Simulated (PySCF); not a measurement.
**Tl(CH3)3 at several levels of theory**

Computed with PySCF 2.14.0 (density fitting, no spin-orbit coupling) at the geometry relaxed with PBE0:

```xyz
13
Tl(CH3)3 (singlet)
Tl   -0.0009   -0.0011   -0.0005
C     2.2286   -0.0110   -0.0161
H     2.5966    0.6750   -0.7929
H     2.5899    0.3470    0.9600
H     2.6205   -1.0208   -0.1980
C    -1.1048    1.9365   -0.0051
H    -1.5495    2.0848   -1.0010
H    -1.9171    1.9041    0.7352
H    -0.4326    2.7763    0.2172
C    -1.1260   -1.9254    0.0207
H    -0.8173   -2.5370   -0.8400
H    -0.8779   -2.4754    0.9408
H    -2.2096   -1.7528   -0.0204
```

```
 level                                           basis    state  HOMO (eV)  gap (eV)  charge on Tl1 (e)  dipole about the centre of mass (D)  largest force component (eV/Å)
  PBE0  Tl def2-SVP with ECP60, C def2-SVP, H def2-SVP  singlet      -6.71      5.92               0.48                                 0.01                            0.01
revPBE                                        the same  singlet      -5.53      4.14               0.39                                 0.01                            0.29
r2SCAN                                        the same  singlet      -5.81      4.58               0.45                                 0.01                            0.13
```

Charges are Mulliken's, which hang on the basis. The relaxation used the grid (50, 194), these runs (75, 302) or, all-electron (x2c bases, spin-free X2C Hamiltonian), (99, 590).

(1) What does PBE0 with Tl def2-TZVP with ECP60, C def2-TZVP, H def2-TZVP give here?

No frequency check is given that shows the relaxed geometry to be a minimum, and it was reached by following one of several unstable modes of a saddle point.

Results:

(1) state singlet, HOMO (eV) -6.75, gap (eV) 5.88, charge on Tl1 (e) 0.77, dipole about the centre of mass (D) 0.01, largest force component (eV/Å) 0.30. Time: 20 s on 2 threads of AMD EPYC 9R14 (Zen 4), with other jobs on the host, from free ions and atoms.
